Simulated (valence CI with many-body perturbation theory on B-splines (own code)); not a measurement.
**Isoelectronic trend, 51 electrons, Ra37+ to Ts66+**

Method: valence CI with perturbative core correlation (CI+MBPT): five valence electrons over a frozen Dirac-Fock core [Kr] 4d10, radial functions for each j: 7 s, 7 p, 7 d, 7 f, 4 g, 2 h, with the one-electron correlation potential Σ1, the two-electron term Σ2, the three-electron term Σ3, Breit, model QED; selected CI, second order for the rest (own B-spline code, finite nucleus). Basis and details of the method differ along the sequence, and some ions are missing.

Excitation energies in eV above the lowest level of each ion. Labels name the leading LS component, so a column can jump where levels mix; a blank means that no level of the computed list carries the label, and where several do, the lowest of them is shown. The ionisation energies from NIST are mostly theoretical or semi-empirical. By estimate, terms of the open shell hold to 2 to 4 % up to charges of about 25 and to about 1 % beyond; near the neutral end and where shells cross, configurations can be misplaced by 0.1 to 0.6 eV.

| Ion | Lowest level | IE (eV) | IE, NIST (eV) | 4f⁵ ⁶H°_5/2 | 4f⁵ ²L°_15/2 | 4f⁵ ⁴F°_3/2 | 4f⁵ ²K°_13/2 | 4f⁵ ⁶H°_9/2 | 4f⁵ ⁴P°_3/2 |
| --- | --- | --- | --- | --- | --- | --- | --- | --- | --- |
| Ra37+ | 4f⁵ ⁴G°_5/2 | 1592.3 | 1610 ± 80 | 8.315 | 11.82 | 19.05 |  | 10.71 | 24.68 |
| Pa40+ | 4f⁵ ⁴G°_5/2 | 1831.6 | 1830 ± 90 | 10.50 | 14.16 | 23.83 |  | 13.54 | 23.31 |
| Cf47+ | 4f⁵ ⁴G°_5/2 | 2450.9 | 2410 ± 120 | 17.30 | 21.22 | 18.19 | 23.91 | 21.58 | 32.65 |
| Md50+ | 4f⁵ ⁴G°_5/2 | 2742.3 | 2680 ± 140 | 21.03 | 25.03 | 21.97 | 28.07 | 25.74 | 37.33 |
| Rf53+ | 4f⁵ ⁴G°_5/2 | 3049.4 |  | 25.30 | 29.36 | 26.28 | 32.74 | 51.42 | 42.51 |
| Bh56+ | 4f⁵ ⁴G°_5/2 | 3372.2 |  | 30.15 | 34.26 | 31.18 | 37.97 | 60.97 | 48.25 |
| Ds59+ | 4f⁵ ⁴G°_5/2 | 3710.6 |  | 35.62 | 39.76 | 36.69 | 43.81 | 71.78 | 54.60 |
| Fl63+ | 4f⁵ ⁴G°_5/2 | 4186.3 |  | 43.96 | 48.12 | 45.08 | 52.60 | 88.31 | 64.09 |
| Ts66+ | 4f⁵ ⁴G°_5/2 | 4561.3 |  | 51.06 | 55.22 | 52.22 | 60.02 | 102.4 | 72.05 |

**Question.** Does the computed ground configuration or its J change in this range?

**Answer.** No, it stays 4f⁵ with J = 5/2; its leading component is 36 % ⁴G° at the start and 33 % ⁴G° at the end, where the leading jj configuration holds 99 %.

Shares of the ionisation energy in eV, for some of the ions:

```json
{"Ion": "Ra37+", "Σ1": "3.65", "Σ2": "13.3", "Σ3": "0.0644", "Breit": "-0.640", "QED": "0.127"}
{"Ion": "Cf47+", "Σ1": "3.81", "Σ2": "14.5", "Σ3": "0.0774", "Breit": "-1.34", "QED": "0.213"}
{"Ion": "Rf53+", "Σ1": "3.87", "Σ2": "15.0", "Σ3": "0.0826", "Breit": "-1.92", "QED": "0.279"}
{"Ion": "Ds59+", "Σ1": "3.93", "Σ2": "15.4", "Σ3": "0.0850", "Breit": "-2.63", "QED": "0.356"}
{"Ion": "Ts66+", "Σ1": "3.99", "Σ2": "15.8", "Σ3": "0.0860", "Breit": "-3.64", "QED": "0.456"}
```

Timing: 9 timed runs behind this needed 6.6 to 18 min of wall time each (median 7.5 min), on one thread of various AMD EPYC, Arm Neoverse and Intel Xeon processors. The hosts were shared, so the times are rough.
